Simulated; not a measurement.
All-electron atom: Cr in [Ar] 3d5 4d1 (not the ground configuration).

Calculated with a radial shooting solver on a logarithmic mesh with Libxc functionals: non-relativistic Kohn-Sham, PBE, spin-polarised, spherical densities, point nucleus; open shells are filled with parallel spins first.

Energy parts (eV):
| part | energy |
|---|---|
| total | -28409.368 |
| kinetic | 28385.838 |
| electron-nucleus | -67436.622 |
| Hartree | 11959.647 |
| exchange-correlation | -1318.232 |

Orbitals (lengths in bohr, moments of r in powers of bohr; <r^-3> diverges for s and p1/2; r(max) is where P^2 peaks):
1s up: occ. 1; eigenvalue (eV) -5836.805; <r^4> 0.00007806; r(max) 0.04224; <r> 0.06419
1s down: occ. 1; eigenvalue (eV) -5836.833; <r^4> 0.00007806; r(max) 0.04224; <r> 0.06419
2s up: occ. 1; eigenvalue (eV) -661.0717; <r^4> 0.01879; r(max) 0.2462; <r> 0.2962
2s down: occ. 1; eigenvalue (eV) -659.4043; <r^4> 0.01863; r(max) 0.2460; <r> 0.2957
2p up: occ. 3; eigenvalue (eV) -562.0601; <r^-3> 350.4; <r^4> 0.01439; r(max) 0.1988; <r> 0.2612
2p down: occ. 3; eigenvalue (eV) -560.8096; <r^-3> 351.6; <r^4> 0.01423; r(max) 0.1986; <r> 0.2606
3s up: occ. 1; eigenvalue (eV) -77.5201; <r^4> 1.510; r(max) 0.7846; <r> 0.9119
3s down: occ. 1; eigenvalue (eV) -73.0106; <r^4> 1.529; r(max) 0.7849; <r> 0.9135
3p up: occ. 3; eigenvalue (eV) -50.1542; <r^-3> 41.18; <r^4> 2.214; r(max) 0.8021; <r> 0.9715
3p down: occ. 3; eigenvalue (eV) -45.6874; <r^-3> 40.76; <r^4> 2.281; r(max) 0.8027; <r> 0.9754
3d up: occ. 5; eigenvalue (eV) -7.9314; <r^-3> 2.996; <r^4> 19.13; r(max) 0.8387; <r> 1.380
4s up: occ. 0; eigenvalue (eV) -7.3139; <r^4> 202.1; r(max) 2.571; <r> 3.088
4p up: occ. 0; eigenvalue (eV) -3.4830; <r^-3> 1.960; <r^4> 838.6; r(max) 3.297; <r> 4.227
4d up: occ. 1; eigenvalue (eV) -0.7971; <r^-3> 0.03608; <r^4> 20100; r(max) 9.200; <r> 10.06

The highest occupied level is 4d up at -0.797 eV. The configuration is held as typed, so some empty levels lie below it. The spin density at the nucleus is -1.008 e/bohr^3 (1s -0.005, 2s -1.371, 3s 0.368), a Fermi contact field of -52.8 T.

Cost: the run behind this took 0.18 s of wall time on one thread (processor not recorded).
